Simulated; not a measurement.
The numbers below are computed, except where a source is named.
The helium ion He+, configuration 1s1 (the NIST ground configuration).

Code: a radial shooting solver on a logarithmic mesh with Libxc functionals. Model: non-relativistic Kohn-Sham, r2SCAN, spin-polarised, spherical densities, point nucleus; open shells are filled with parallel spins first; meta-GGA in the generalised Kohn-Sham scheme.

Energy parts (hartree):
part                    energy
total                 -2.00016
kinetic                2.00016
electron-nucleus      -3.99999
Hartree                0.62296
exchange-correlation  -0.62329

Orbitals (lengths in bohr, moments of r in powers of bohr; <r^-3> diverges for s and p1/2; r(90%) holds 90 % of the orbital's charge):
orbital	occ.	eigenvalue (hartree)	<r^2>	<r^-3>	r(90%)	<r>
1s up	1	-1.58804	0.7621	-	1.34	0.7541

The highest occupied level is 1s up at -43.213 eV. Virial ratio -V/T = 2.00000. The electron density at the nucleus is 2.577 e/bohr^3. The spin density at the nucleus is 2.577 e/bohr^3 (1s 2.577), a Fermi contact field of 135 T. Spin moment in Bohr magnetons: 1. The density falls to 0.001 e/bohr^3 at r = 1.97 bohr. Summed over all electrons, <r^2> = 0.7621 bohr^2, which gives a Langevin (diamagnetic) susceptibility term of -0.604 x 10^-6 cm^3/mol.

The calculation behind this needed 0.03 s (wall time) on one thread (processor not recorded).
